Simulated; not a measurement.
Polarisability of neutral curium, [Rn] 5f7 6d1 7s2, at imaginary frequency. Method: scalar-relativistic Kohn-Sham, LB94 model potential, spin-unpolarised, spherical densities, finite nucleus; Fermi nuclear charge, rms radius 5.8153 fm; computed with a radial shooting solver on a logarithmic mesh with Libxc functionals. Response by self-consistent Sternheimer equations with the Hartree and adiabatic LDA kernel, the relativistic mass of each level held fixed and spin-orbit coupling left out.

| w (hartree) | alpha1(iw) (bohr^3) |
|---|---|
| 0.00266 | 95.10 |
| 0.0143 | 94.31 |
| 0.0360 | 90.30 |
| 0.0697 | 80.51 |
| 0.118 | 65.04 |
| 0.186 | 47.35 |
| 0.280 | 31.91 |
| 0.413 | 20.74 |
| 0.605 | 13.37 |
| 0.892 | 8.568 |
| 1.35 | 5.296 |
| 2.12 | 3.003 |
| 3.59 | 1.463 |
| 6.94 | 0.5432 |
| 17.5 | 0.1197 |

Static values: alpha1 = 95.13 bohr^3 (14.10 angstrom^3; uncoupled 178.7). C6 = 1331, triple-dipole C9 = 86930 atomic units. One-pole (London) frequency 4 C6 / (3 alpha1^2) = 0.196 hartree, against 0.212 for minus the highest occupied eigenvalue. Recommended static value: 144 bohr^3 (Schwerdtfeger and Nagle, 2023 table).

Beside tabulated values, note that spin-unpolarised runs miss the spin-polarisation part of the exchange energy of open shells.

Timing: the run behind this took 2.5 s of wall time on one thread (processor not recorded).
